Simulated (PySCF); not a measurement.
Ionisation energy of At²⁺ by level of theory

At²⁺ [Xe] 4f14 5d10 6s2 6p3 (4S) → At³⁺ [Xe] 4f14 5d10 6s2 6p2 (3P), as a difference of total energies. Computed with PySCF 2.14 in aug-cc-pVDZ-PP with ECP60MDF (5s4p3d, 32 functions), with scalar relativity through the core potential. Correlated levels: valence: 5s2 5p6 5d10 frozen. The calculations carry no spin-orbit coupling.

```json
{"method": "UHF", "ionisation energy (eV)": "28.206"}
{"method": "SCS-MP2 (valence)", "ionisation energy (eV)": "28.358"}
{"method": "CCSD (valence)", "ionisation energy (eV)": "28.433"}
{"method": "CCSDT (valence)", "ionisation energy (eV)": "28.436"}
```

Q: Estimate what MP2 (valence) gives.

A: 28.441 eV, closest to CCSDT (valence) among the rows shown.

Q: Estimate what CCSD(T) (valence) gives.

A: 28.436 eV, closest to CCSDT (valence) among the rows shown.

Spin-orbit coupling is strong in these open shells (close to jj coupling). The scalar numbers leave it out and a first-order estimate fails, so it can dominate the gap to the real levels.

Errors of the correlated levels include the incompleteness of this basis and the frozen core.

For comparison: 26.58 ± 0.05 eV (semi-empirical (NIST evaluation); NIST Atomic Spectra Database, ionization energies).
